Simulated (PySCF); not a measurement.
$^{19}$F chemical shifts

Theoretical values (PySCF 2.14.0 with density-fitted response routines): NMR shieldings at PBE0/pcSseg-1/GIAO, GFN2-xTB structure. In vacuum, one conformer, no relativistic terms, rapidly exchanging positions averaged.

Shieldings were converted by a linear fit to measured shifts: $^{19}$F (scatter 6.0 ppm rms, 7.0 ppm with the 5 outliers that the fit left out vs CFCl3, solution or neat liquid, with a term for F on sp3 carbon). Occasional misses reach two or three times the rms, and more in compound classes unlike the fitted ones.

**Question.** Order these by $^{19}$F shift, lowest first.
A. OC/P=P\C(F)(F)F
B. C=C(F)Cl
C. C[C@]1(F)CCS(=O)(=O)O1
D. C[C@@H](O)C(=O)OCC(F)(F)F
E. F/C=C\Cl

**Answer.** E (-118.6 ppm, vinylic fluorine), C (-97.4 ppm, fluorine on an sp3 carbon), D (-75.0 ppm, fluorine of a CF3 group), B (-62.0 ppm, vinylic fluorine), A (-46.0 ppm, fluorine of a CF3 group).

Cost: 5 timed runs behind this (PBE0/pcSseg-1 NMR shielding; inputs of 6 to 18 atoms) needed 3.8 s to 2 min of wall time each (median 29 s), on one thread of Arm Neoverse V1 or Intel Xeon Platinum 8488C (where recorded). Some hosts were shared with other jobs.
